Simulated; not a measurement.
All-electron atom: Bi in [Hg] 6p3.

All-electron calculation, Dirac Kohn-Sham, LDA (Slater exchange, Perdew-Zunger correlation), spin-unpolarised, spherical densities, point nucleus; open shells fill j = l - 1/2 first. Program: a radial shooting solver on a logarithmic mesh with Libxc functionals.

Energy parts (eV):
part                       energy
total                  -586949.84
kinetic                 686461.54
electron-nucleus      -1488734.22
Hartree                 225854.56
exchange-correlation    -10531.71

Orbitals (lengths in bohr, moments of r in powers of bohr; <r^-3> diverges for s and p1/2; r(max) is where P^2 peaks):
\begin{tabular}{lrrrrrr}
orbital & occ. & eigenvalue (eV) & r(max) & <r^-3> & <r^2> & small-component weight \\ \hline
1s1/2 & 2 & -90451.14 & 0.009658 & - & 0.0003464 & 1.01e-01 \\
2s1/2 & 2 & -16237.53 & 0.05643 & - & 0.005190 & 2.32e-02 \\
2p1/2 & 2 & -15603.36 & 0.04119 & - & 0.003645 & 2.33e-02 \\
2p3/2 & 4 & -13285.61 & 0.04903 & 24400 & 0.004825 & 2.05e-02 \\
3s1/2 & 2 & -3917.929 & 0.1588 & - & 0.03363 & 7.83e-03 \\
3p1/2 & 2 & -3631.129 & 0.1478 & - & 0.03052 & 7.78e-03 \\
3p3/2 & 4 & -3112.272 & 0.1637 & 5787 & 0.03684 & 6.94e-03 \\
3d3/2 & 4 & -2641.441 & 0.1268 & 1018 & 0.02803 & 6.83e-03 \\
3d5/2 & 6 & -2531.381 & 0.1312 & 826.5 & 0.02974 & 6.61e-03 \\
4s1/2 & 2 & -897.7184 & 0.3564 & - & 0.1607 & 2.72e-03 \\
4p1/2 & 2 & -773.1078 & 0.3537 & - & 0.1627 & 2.62e-03 \\
4p3/2 & 4 & -644.9806 & 0.3858 & 1435 & 0.1937 & 2.29e-03 \\
4d3/2 & 4 & -442.1070 & 0.3764 & 230.0 & 0.2002 & 2.09e-03 \\
4d5/2 & 6 & -418.1963 & 0.3861 & 182.2 & 0.2108 & 2.01e-03 \\
5s1/2 & 2 & -156.6543 & 0.7708 & - & 0.7736 & 7.51e-04 \\
4f5/2 & 6 & -154.6027 & 0.3394 & 40.67 & 0.2292 & 1.65e-03 \\
4f7/2 & 8 & -149.1081 & 0.3438 & 38.48 & 0.2356 & 1.62e-03 \\
5p1/2 & 2 & -113.3008 & 0.8059 & - & 0.8817 & 6.63e-04 \\
5p3/2 & 4 & -88.3986 & 0.8827 & 274.8 & 1.072 & 5.57e-04 \\
5d3/2 & 4 & -28.0960 & 1.017 & 29.78 & 1.706 & 3.64e-04 \\
5d5/2 & 6 & -25.0850 & 1.048 & 22.89 & 1.839 & 3.40e-04 \\
6s1/2 & 2 & -14.1237 & 1.874 & - & 5.407 & 1.15e-04 \\
6p1/2 & 2 & -5.7939 & 2.237 & - & 8.907 & 6.88e-05 \\
6p3/2 & 1 & -3.9005 & 2.576 & 19.17 & 12.20 & 4.91e-05 \\
7s1/2 & 0 & -0.5580 & 6.073 & - & 67.27 & 8.99e-06 \\
\end{tabular}

The highest occupied level is 6p3/2 at -3.901 eV. Summed over all electrons, <r^2> = 73.64 bohr^2, which gives a Langevin (diamagnetic) susceptibility term of -58.3 x 10^-6 cm^3/mol. The density falls to 0.001 e/bohr^3 at r = 4.70 bohr. For comparison, the ionisation energy in NIST's Atomic Spectra Database is 7.286 eV (measured). In exact Kohn-Sham theory the highest level is minus the ionisation energy, but local and semilocal functionals leave it too shallow, through self-interaction and a potential that decays too fast; potentials with the right tail come closer.

Beside tabulated values, note that spin-unpolarised runs miss the spin-polarisation part of the exchange energy of open shells.

Timing: the run behind this took 0.19 s (wall time) on one thread (processor not recorded).
